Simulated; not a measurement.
All-electron atom: Md6+ in [Rn] 5f(5/2: 6, 7/2: 2) 7s1 (not the ground configuration). All-electron calculation, Dirac Kohn-Sham, BLYP, spin-unpolarised, spherical densities, finite nucleus; Fermi nuclear charge, rms radius 5.89 fm (estimated from 0.836 A^(1/3) + 0.57 fm). Program: a radial shooting solver on a logarithmic mesh with Libxc functionals.

Unscreened Slater integrals over Kohn-Sham orbitals (cm^-1). Large and small components are both included.

| integral | value |
|---|---|
| F0(7s1/2,7s1/2) | 83649 |
| F0(7s1/2,5f7/2) | 104520 |
| G3(7s1/2,5f7/2) | 6918.4 |
| F0(7s1/2,5f5/2) | 104760 |
| G3(7s1/2,5f5/2) | 6745.9 |
| F0(7s1/2,6p3/2) | 97825 |
| G1(7s1/2,6p3/2) | 14068 |
| F0(5f7/2,5f7/2) | 211590 |
| F2(5f7/2,5f7/2) | 107720 |
| F4(5f7/2,5f7/2) | 71426 |
| F6(5f7/2,5f7/2) | 52871 |
| F0(5f7/2,5f5/2) | 213680 |
| F2(5f7/2,5f5/2) | 108730 |
| F4(5f7/2,5f5/2) | 72098 |
| G2(5f7/2,5f5/2) | 108530 |
| G4(5f7/2,5f5/2) | 71983 |
| G6(5f7/2,5f5/2) | 53292 |
| F0(5f7/2,6p3/2) | 158350 |
| F2(5f7/2,6p3/2) | 66932 |
| G2(5f7/2,6p3/2) | 35547 |
| G4(5f7/2,6p3/2) | 27927 |
| F0(5f5/2,5f5/2) | 215830 |
| F2(5f5/2,5f5/2) | 109850 |
| F4(5f5/2,5f5/2) | 72861 |
| F0(5f5/2,6p3/2) | 159070 |
| F2(5f5/2,6p3/2) | 66175 |
| G2(5f5/2,6p3/2) | 33912 |
| G4(5f5/2,6p3/2) | 26847 |
| F0(6p3/2,6p3/2) | 137220 |
| F2(6p3/2,6p3/2) | 75793 |

Timing: the run behind this took 0.22 s (wall time) on one thread (processor not recorded).
